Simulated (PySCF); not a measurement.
# Ionisation energy of Es²⁺ by level of theory

Es²⁺ [Rn] 5f11 (high-spin determinant) → Es³⁺ [Rn] 5f10 (high-spin determinant), as a difference of total energies. Computed with PySCF 2.14 in cc-pVDZ-X2C (9s8p6d4f1g, 100 functions), with scalar relativity by spin-free X2C-1e. Correlated levels: valence: [Xe] 4f14 5d10 frozen; valence and next inner shell: [Kr] 4d10 4f14 frozen. The calculations carry no spin-orbit coupling.

```csv
method,ionisation energy (eV)
UHF,20.884
LDA,25.220
PBE,24.842
PBE0,24.199
r2SCAN,24.261
MP2 (valence),24.057
SCS-MP2 (valence),23.809
MP2 (valence and next inner shell),24.074
SCS-MP2 (valence and next inner shell),23.732
```

Q: How much does correlation contribute at MP2 (valence and next inner shell)?

A: 24.074 − (20.884) = 3.190 eV, measured against UHF.

A first-order spin-orbit estimate (lowest level to lowest level, LS coupling) adds -0.103 eV.

Errors of the correlated levels include the incompleteness of this basis and the frozen core.

One determinant can mix LS terms or lose the atom's symmetry, so its energy needn't be that of a pure term.

For comparison: 22.7 ± 0.4 eV (semi-empirical (NIST evaluation); NIST Atomic Spectra Database, ionization energies).
